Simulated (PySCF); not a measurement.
Substituent effects on chemical shifts

Parent skeleton `[CH:1]#[C:2][CH2:3][SiH:4]([CH3:5])[C:6]#[N:7]`; one hydrogen on atom 4 is replaced by X. Hydrogens on one atom are averaged.

Calculated, not measured (PySCF): NMR shieldings at PBE0/pcSseg-1/GIAO, GFN2-xTB geometry. Gas phase, fast rotation and ring inversion assumed for equivalent nuclei, non-relativistic Hamiltonian, single conformer.

δ = σ(ref) − σ, references computed at the same level: ¹³C (σref 186.93), ²⁹Si (σref 349.16), ¹H (σref 31.72) vs TMS; ¹⁵N (σref 267.73) against NH3.

Task: Give δ (ppm) for X = vinyl, iPr, NHCHO, OSiH3, NH2, CHF2, COOH, N=CH2.

Result: 
```
    X                     SMILES    C1    C2   C3    Si4    C5     C6     N7  H(C1)  H(C3)
vinyl       C#CC[Si@](C)(C#N)C=C  75.0  83.9  8.5  -36.7  -2.9  127.0  360.3   1.30   2.00
  iPr     C#CC[Si@](C)(C#N)C(C)C  75.1  83.4  5.3  -12.9  -4.8  126.1  361.9   1.30   1.98
NHCHO     C#CC[Si@@](C)(C#N)NC=O  75.8  82.3  7.1  -22.6   0.2  125.9  360.3   1.37   2.27
OSiH3  C#CC[Si@@](C)(C#N)O[SiH3]  76.2  82.8  9.9  -28.4  -0.5  126.3  353.9   1.44   1.98
  NH2        C#CC[Si@@](C)(N)C#N  75.3  83.2  7.5  -30.0   0.0  127.2  352.8   1.41   1.80
 CHF2     C#CC[Si@](C)(C#N)C(F)F  76.6  80.6  4.4  -28.4  -7.8  123.8  366.5   1.44   2.07
 COOH    C#CC[Si@](C)(C#N)C(=O)O  76.7  81.1  5.3  -38.9  -3.5  123.9  364.8   1.44   2.21
N=CH2      C#CC[Si@@](C)(C#N)N=C  75.3  82.6  7.9  -29.7  -1.9  123.8  360.6   1.37   2.07
```

Task: Which position responds most, and to which substituents?

Result: Si4: from -38.9 ppm with COOH to -12.9 ppm with iPr.

Experimental scales use liquid or dissolved standards, which lie at an offset from isolated NH3 (liquid NH3: subtract about 20 ppm). Unscaled 15N shifts of sp2 nitrogen come out 20 to 40 ppm too high even then.

Cost: 8 timed runs behind this (PBE0/pcSseg-1 NMR shielding; inputs of 16 to 23 atoms) took 50 s to 1.9 min of wall time each (median 77 s), on one thread of Arm Neoverse N1. The hosts were shared with other jobs.
